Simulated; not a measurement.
## Isomers

Structures of C₂H₄AlB, singlet, relaxed at PBE0-D4/def2-TZVP (vibrations not checked; lower isomers may exist, and structures with a doubtful reference or unclear bonds are left out). Program: an electronic-structure code. Basis: def2-TZVPP. Cores are frozen in the correlated methods. B3LYP uses VWN-RPA correlation.

(1) Rank them by CCSD(T) energy, lowest first, and give each one's height above the lowest. Links in brackets join atoms within 1.22 times the sum of their covalent radii (1.1 for two metals). (Judge from chemistry; the value comes from the calculation.)
A.
C₂H₄AlB ([AlH2][B]1[CH][CH]1)
```
8
angstrom
Al -1.1089 1.4429 -0.6345
B 0.0871 -0.1135 0.0500
C 1.3918 -0.7298 0.3942
C 0.3079 -1.4819 0.5784
H -1.4656 1.5866 -2.1791
H -1.6973 2.5293 0.3691
H 2.4668 -0.7672 0.5029
H 0.0183 -2.4663 0.9189
```
B.
C₂H₄AlB ([BH2][AlH][C][CH])
```
8
angstrom
B -0.9791 1.6103 -0.6589
Al 0.7322 0.3980 -0.3799
C 0.5237 -1.2516 0.5653
C 0.3469 -2.2874 1.1684
H -1.6975 1.5081 -1.6142
H -1.3100 2.4553 0.1258
H 2.1843 0.7685 -0.9053
H 0.1994 -3.2012 1.6988
```
C.
C₂H₄AlB ([CH]1[B]2[CH2][AlH]12)
```
8
angstrom
Al -0.1639 -1.0961 0.3928
B 0.6467 0.6750 -0.1934
C 1.5623 -0.2844 0.2443
C -0.8409 0.7334 -0.3471
H -1.2818 0.7118 -1.3425
H -1.4311 1.3372 0.3405
H 2.6082 -0.4717 0.4067
H -0.9014 -2.4158 0.8178
```

(2) Do PBE-D4, r2SCAN-D4, PBE0-D4, B3LYP-D4, wB97M-V, HF, MP2 give the same order? (Judge from chemistry; the calculation decides.)

The T1 diagnostic stays at or below 0.015.

For scale, one of the runs: CCSD(T)/def2-TZVPP, 191 basis functions, launched by `dft run in.yaml --threads 2 --pin off --events-out ev --progress --plain --max-ram 4352MiB`. Hardware: 2 CPU threads of an Arm Neoverse V2, shared host. Wall time 41 s; peak host memory 2 GiB.

Answers

(1) The calculation gives: C (0.00 kcal/mol), A (21.06 kcal/mol), B (34.00 kcal/mol). Heights count from the lowest.

(2) By the calculation: All do.
